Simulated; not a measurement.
Computed with an electronic-structure code on PBE0-D4/def2-TZVP structures; ΔE is electronic, products minus reactants. CCSD(T)/CBS is the MP2 limit (def2-TZVPP, def2-QZVPP) plus CCSD(T) − MP2 in def2-TZVPP, frozen cores. Functionals use def2-TZVPP. B3LYP here is the variant with VWN-RPA as its local correlation; programs differ in this. For Se outer-core shells are correlated without core-valence functions, which leaves a few kJ/mol of doubt a bond. Scalar relativity is left out up to krypton. One conformer a species, not always the lowest.

`[SiH3]/C=C1\C[Se]1` + `[SiH3][NH][AlH][Cl]` → `[SiH3][N]([SiH3])[AlH][Cl]` + `C=C1C[Se]1`  (ligand exchange at the Si–C bond)

`[SiH3]/C=C1\C[Se]1`:

```xyz
11

Si   -1.075   -0.476   -1.331
C    -0.365    0.923   -0.339
C     0.483    0.697    0.649
C     1.193   -0.321    1.388
Se    1.521    1.551    1.976
H    -0.729   -0.334   -2.772
H    -0.523   -1.758   -0.819
H    -2.559   -0.505   -1.225
H    -0.642    1.950   -0.561
H     2.051   -0.801    0.929
H     0.647   -0.924    2.106
```

`[SiH3][NH][AlH][Cl]`:

```xyz
9

Si    0.335    1.299    0.480
N     0.482   -0.404    0.209
Al   -0.541   -1.558   -0.662
Cl   -2.288   -0.864   -1.582
H     0.269    1.615    1.934
H     1.496    2.043   -0.081
H    -0.910    1.761   -0.180
H     1.308   -0.815    0.627
H    -0.150   -3.077   -0.745
```

`[SiH3][N]([SiH3])[AlH][Cl]`:

```xyz
12

Si    0.059    1.101    1.210
N     0.104   -0.090   -0.064
Si   -1.383   -0.422   -0.899
Al    1.608   -0.937   -0.499
Cl    3.303   -0.410    0.613
H    -1.339    1.605    1.302
H     0.444    0.512    2.517
H     0.961    2.244    0.916
H    -2.425   -0.931    0.033
H    -1.111   -1.458   -1.932
H    -1.915    0.797   -1.564
H     1.696   -2.013   -1.634
```

`C=C1C[Se]1`:

Z-matrix (Å, degrees):
```
C
C 1 1.443
Se 1 1.989 2 64.4
H 1 1.085 2 119.0 3 104.6
H 1 1.085 2 119.0 3 -104.6
C 2 1.316 1 145.3 3 -180.0
H 6 1.082 2 121.8 1 -180.0
H 6 1.085 2 119.9 1 0.0
```

Q: Is it downhill or uphill in electronic energy at CCSD(T)/CBS, and by how much? (An estimate is asked.)

A: the program gave: Downhill: ΔE = -45.8 kJ/mol.

Q: What do these levels give: PBE-D4, PBE0-D4, B3LYP-D4, ωB97M-V, B2PLYP, PBE, r2SCAN, HF/def2-TZVPP, SCS-MP2/def2-TZVPP, MP2/def2-QZVPP, SCS-MP2/def2-QZVPP, MP2/CBS(def2)? (An estimate is asked.)

A: Computed: PBE-D4 -36.7, PBE0-D4 -40.9, B3LYP-D4 -43.1, ωB97M-V -46.3, B2PLYP -40.9, PBE -33.2, r2SCAN -40.5, HF/def2-TZVPP -47.2, SCS-MP2/def2-TZVPP -45.9, MP2/def2-QZVPP -45.3, SCS-MP2/def2-QZVPP -46.2, MP2/CBS(def2) -45.1 kJ/mol.

Largest T1 diagnostic among the species: 0.012.

From PBE to PBE0 (25 % exact exchange), in def2-TZVPP and without D4, ΔE moves by −4.7 kJ/mol. The D4 term adds −5.8 kJ/mol with B3LYP and −3.0 kJ/mol with PBE0; it sums over pairs of atoms, weighted by their polarisabilities, and B3LYP, whose exchange is more repulsive, gets the larger term.

Wall-clock times of runs on species here (8 to 12 atoms): PBE-D4/def2-TZVPP single point (4 runs), 1.3 to 9.5 s each on 2 to 4 threads, plus one NVIDIA H100 GPU for one of the runs; B3LYP-D4/def2-TZVPP single point (4 runs), 2.5 to 9.5 s each on 2 to 4 threads, plus one NVIDIA H100 GPU for one of the runs; B97M-V/def2-TZVPP single point (3 runs), 10 to 16 s each on 2 threads, plus one NVIDIA H100 GPU for one of the runs; MP2/def2-QZVPP single point (4 runs), 9.5 to 30 s each on 2 to 4 threads, plus one NVIDIA H100 GPU for one of the runs; PBE0-D4/def2-TZVP relaxation (4 runs), 12 to 67 s each on 2 to 4 threads, plus one NVIDIA H100 GPU for one of the runs; PBE0-D4/def2-TZVP vibrational analysis (3 runs), 1.8 to 3.2 min each on 2 threads, plus one NVIDIA H100 GPU for one of the runs. They ran on various AMD EPYC and Arm Neoverse processors. The hosts and some GPUs were shared, so the times are rough. The program was a development build.
